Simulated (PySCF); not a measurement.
cyclopenta-2,4-dien-1-one (C₅H₄O), SMILES C1=CC=CC1=O. Heavy atoms are numbered as in [O:1]=[C:2]1[CH:3]=[CH:4][CH:5]=[CH:6]1. Hydrogens are named by the atom that carries them.

The structure is a stationary point at PBE0-D3(BJ)/def2-SVP.

Computed with PySCF with B3LYP/def2-TZVP.

ESP charges are fitted to the potential on shells at 1.4 to 2.0 van der Waals radii. Atomic charges (e), one atom of each kind:

```tsv
atom	IAO	meta-Löwdin	Mulliken	ESP fit
O1	-0.37	-0.37	-0.24	-0.51
C2	0.39	?	0.27	0.84
C3 (CH)	-0.21	-0.18	-0.20	-0.47
C4 (CH)	-0.12	?	-0.08	-0.03
H on C3	0.17	?	0.13	0.21
H on C4	0.16	0.13	0.14	0.14
```

Question: Some entries are withheld; supply them. (An estimate is asked for; the answer gives what the named calculation found.)

Answer: 
- C2, meta-Löwdin: 0.37
- C4 (CH), meta-Löwdin: -0.09
- H on C3, meta-Löwdin: 0.14

Question: Give the Mayer and Wiberg (Löwdin basis) orders of the bonds. (The exact figures need the calculation; the answer reports its results.)

Answer: 
```
bond   Mayer  Wiberg
-----  -----  ------
O1–C2   2.07    2.66
C2–C3   1.00    1.12
C3–C4   1.80    1.95
C4–C5   0.97    1.18
C2–C6   1.00    1.12
C5–C6   1.80    1.95
```
